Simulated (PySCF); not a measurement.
C₂F₆S.
Geometry (PBE0-D3(BJ)/def2-SVP, Å), atoms numbered from 1 in this order:
```
atom  x, y, z in Å
F1     1.5033    0.4723   -1.2989
C2     1.3004   -0.4907   -0.4134
F3     2.4293   -0.7241    0.2389
F4     0.9596   -1.5853   -1.0736
S5     0.0708   -0.0241    0.8539
C6    -1.2957    0.4873   -0.2436
F7    -1.0253    1.6006   -0.9039
F8    -1.6064   -0.4455   -1.1303
F9    -2.3407    0.7022    0.5417
```

Computed with PySCF at PBE0/pcSseg-1 and PBE0/def2-SVPD, non-relativistic, on one gas-phase PBE0-D3(BJ)/def2-SVP geometry that isn't relaxed in the solvent. The solvent is an IEF-PCM continuum (van der Waals radii × 1.2). Specific hydrogen bonds and non-electrostatic terms are outside this model.

Gas phase at PBE0/pcSseg-1: HOMO -8.74 eV, LUMO -0.82 eV, dipole 0.52 D.

**Question.** What does the continuum do to the energy, the frontier levels and the dipole at PBE0/pcSseg-1 in acetonitrile and water?

**Answer.** 
```
     solvent      ε  E(solvent) − E(gas) (kcal/mol)  polarisation term (kcal/mol)  distortion of the solute (kcal/mol)  HOMO (eV)  LUMO (eV)  dipole (D)
acetonitrile  35.69                           -1.17                         -1.22                                 0.05      -8.57      -0.62        0.68
       water  78.36                           -1.21                         -1.26                                 0.05      -8.56      -0.61        0.69
```

The first energy column is the sum of the next two and covers electrostatics alone. From acetonitrile to water the lowering changes by a factor 1.03, Onsager's factor (ε − 1)/(2ε + 1) by 1.02 and ε itself by 2.2.

**Question.** Give the dipole vector in the frame of the coordinates (D, pointing from negative to positive charge), gas and water.

**Answer.** Gas (0.03, -0.01, 0.52), solvent (0.04, -0.01, 0.69). Its length changes by +31 % and its direction by less than 1°.

**Question.** Which Hirshfeld charges (PBE0/pcSseg-1) respond most in acetonitrile (means over atoms taken as equivalent)?

**Answer.** 
```tsv
atoms	environment	gas (e)	solvent (e)	change
S5	sulfide sulfur	-0.012	-0.004	+0.008
F1 (×6)	fluorine of a CF3 group	-0.080	-0.082	-0.002
C2/C6	CF3 carbon	+0.245	+0.247	+0.002
```

**Question.** How do the nuclear quadrupole coupling constants eQVzz/h respond in acetonitrile?

**Answer.** 
```tsv
nucleus	Q (barn)	gas (MHz)	solvent (MHz)	η gas	η solvent
33S at S5	-0.06781	51.87	52.13	0.59	0.59
```

Gas phase at PBE0/def2-SVPD: HOMO -8.76 eV, LUMO -1.00 eV, dipole 0.63 D.

**Question.** What does the continuum do to the energy, the frontier levels and the dipole at PBE0/def2-SVPD in acetonitrile and water?

**Answer.** 
```json
{"solvent": "acetonitrile", "ε": "35.69", "E(solvent) − E(gas) (kcal/mol)": "-1.06", "polarisation term (kcal/mol)": "-1.13", "distortion of the solute (kcal/mol)": "0.07", "HOMO (eV)": "-8.59", "LUMO (eV)": "-0.78", "dipole (D)": "0.84"}
{"solvent": "water", "ε": "78.36", "E(solvent) − E(gas) (kcal/mol)": "-1.09", "polarisation term (kcal/mol)": "-1.17", "distortion of the solute (kcal/mol)": "0.08", "HOMO (eV)": "-8.58", "LUMO (eV)": "-0.77", "dipole (D)": "0.85"}
```

**Question.** How does the static polarisability (PBE0/def2-SVPD, frozen core, with the continuum's full static response) change?

**Answer.** 
```csv
medium,isotropic (au),principal values (au),⟨r²⟩ of the electrons (bohr²)
gas,51.0,"44.7, 49.4, 59.0",1193.2
acetonitrile,64.6,"58.2, 63.4, 72.2",1193.4
water,65.0,"58.7, 63.8, 72.6",1193.4
```

The isotropic value in water is 1.27 times the gas-phase one; no cavity-field correction is applied. ⟨r²⟩ is taken about the centre of nuclear charge.

Cost: about 40 s of CPU time on one thread; the machine was shared, so the figure is rough. This is the whole shielding run at PBE0/pcSseg-1 in water, SCF included.
